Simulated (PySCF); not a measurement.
[Ac(OH)2]+ at several levels of theory

Computed with PySCF 2.14.0 (density fitting, no spin-orbit coupling) at the geometry relaxed with PBE0:

```xyz
5
[Ac(OH)2]+ (singlet)
Ac    0.0000    0.0000   -0.5725
O     1.7550   -0.0359    0.6293
H     2.4591   -0.0488    1.2858
O    -1.7550    0.0359    0.6293
H    -2.4591    0.0488    1.2858
```

```
level                                                       basis    state  HOMO (eV)  gap (eV)  charge on Ac1 (e)  population of f-type functions on Ac1 (core shells left out)  dipole about the centre of mass (D)  largest force component (eV/Å)
 PBE0    Ac Stuttgart RSC 1997 with ECP60, O def2-SVP, H def2-SVP  singlet     -13.19      6.79               1.44                                                          0.40                                 2.96                            0.01
 PBE0  Ac Stuttgart RSC 1997 with ECP60, O def2-TZVP, H def2-TZVP  singlet     -13.19      6.77               1.66                                                          0.37                                 3.04                            0.17
```

Charges are Mulliken's, which hang on the basis. The relaxation used the grid (50, 194), these runs (75, 302) or, all-electron (x2c bases, spin-free X2C Hamiltonian), (99, 590).

Problem. A further run in the first row's basis gives HOMO (eV) -11.62, gap (eV) 4.51, charge on Ac1 (e) 1.28, population of f-type functions on Ac1 (core shells left out) 0.44, dipole about the centre of mass (D) 2.58, largest force component (eV/Å) 0.41. Which level was it?
A. r2SCAN
B. PBE

Solution. B. The others give HOMO -11.90 eV (r2SCAN).

In the first row's basis the gap widens with exact exchange: 4.5 to 5.5 eV for PBE, r2SCAN (none); 6.8 eV for PBE0 (a fixed share).

Timing: 4 timed runs behind this (inputs of 5 atoms) took 14 to 23 s of wall time each, on 2 threads of Intel Xeon Platinum 8259CL (Skylake/Cascade Lake). The hosts were shared, so the times are rough.
